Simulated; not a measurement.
Results of a calculation; reference values are marked as such.
Question: Isoelectronic series with 20 electrons, each ion in its NIST ground configuration. Code: a radial shooting solver on a logarithmic mesh with Libxc functionals. Model: Dirac Kohn-Sham, PBEsol, spin-unpolarised, spherical densities, point nucleus; open shells fill j = l - 1/2 first. Total energies (hartree) and orbital eigenvalues (hartree) (* marks an orbital that is empty in some or all of the ions):

| ion | configuration | E (hartree) | 4s1/2* | 3p3/2 | 3p1/2 |
|---|---|---|---|---|---|
| Ca | [Ar] 4s2 | -679.47283 | -0.13835 | -1.02229 | -1.03643 |
| Zn10+ | [Ar] 3d2 | -1755.12366 | -5.77074 | -12.03653 | -12.18319 |
| Br15+ | [Ar] 3d2 | -2494.42224 | -11.17229 | -22.06915 | -22.39923 |
| Zr20+ | [Ar] 3d2 | -3371.22831 | -18.22999 | -34.93790 | -35.58580 |
| Rh25+ | [Ar] 3d2 | -4388.95272 | -26.96625 | -50.64700 | -51.80380 |
| Sn30+ | [Ar] 3d2 | -5551.74788 | -37.41654 | -69.21162 | -71.13858 |
| Cs35+ | [Ar] 3d2 | -6864.6018 | -49.62714 | -90.65360 | -93.69807 |
| Nd40+ | [Ar] 3d2 | -8333.4748 | -63.65531 | -115.0001 | -119.6145 |
| Tb45+ | [Ar] 3d2 | -9965.4845 | -79.57045 | -142.2828 | -149.0480 |
| Yb50+ | [Ar] 3d2 | -11769.1525 | -97.45616 | -172.5382 | -182.1919 |
| Re55+ | [Ar] 3d2 | -13754.7382 | -117.4131 | -205.8068 | -219.2801 |
| Hg60+ | [Ar] 3d2 | -15934.6959 | -139.5628 | -242.1338 | -260.5973 |
| At65+ | [Ar] 3d2 | -18324.3175 | -164.0537 | -281.5684 | -306.4928 |
| Th70+ | [Ar] 3d2 | -20942.6572 | -191.0684 | -324.1641 | -357.4012 |
| Am75+ | [Ar] 3d2 | -23813.9092 | -220.8359 | -369.9784 | -413.8722 |
| Fm80+ | [Ar] 3d2 | -26969.5422 | -253.6490 | -419.0720 | -476.6162 |
| Db85+ | [Ar] 3d2 | -30451.7728 | -289.8928 | -471.5083 | -546.5782 |
| Ds90+ | [Ar] 3d2 | -34319.5835 | -330.0930 | -527.3507 | -625.0635 |

Estimate the row of Mn5+ ([Ar] 3d2).

Answer: E (hartree) -1150.63125; 4s1/2* -2.02749; 3p3/2 -4.86446; 3p1/2 -4.91703.

Cost: 19 timed runs behind this took 0.07 to 0.08 s of wall time each (median 0.08 s), on one thread (processor not recorded).
